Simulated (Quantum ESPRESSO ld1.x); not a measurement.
Values are calculated unless marked as measured or tabulated.
Q: The aim is neutral mendelevium in [Rn] 5f13 7s2. This ld1.x (Quantum ESPRESSO 7.5) run was made with `OMP_NUM_THREADS=1 ld1.x < ld1.in > ld1.out`. Can the result be used? Name any fault.

```
 &input
    zed=101.0,
    iswitch=1,
    rel=1,
    lsd=1,
    dft='PW',
    config='[Rn] 5f13 7s',
    prefix='ld1',
    max_out_wfc=37,
    file_charge='ld1.rho',
 /
```

Output (excerpt):

```
     Program LD1 v.7.5 starts

 %%%%%%%%%%%%%%%%%%%%%%%%%%%%%%%%%%%%%%%%%%%%%%%%%%%%%%%%%%%%%%%%%%%%%%%%%%%%%%
     Error in routine el_config (17):
     no occupancy field?
 %%%%%%%%%%%%%%%%%%%%%%%%%%%%%%%%%%%%%%%%%%%%%%%%%%%%%%%%%%%%%%%%%%%%%%%%%%%%%%

     stopping ...
```

A: No (refused). The line at issue: config='[Rn] 5f13 7s'. The program stops in el_config with "no occupancy field?": each term needs its occupation. The sound input gives -35636.815 hartree.
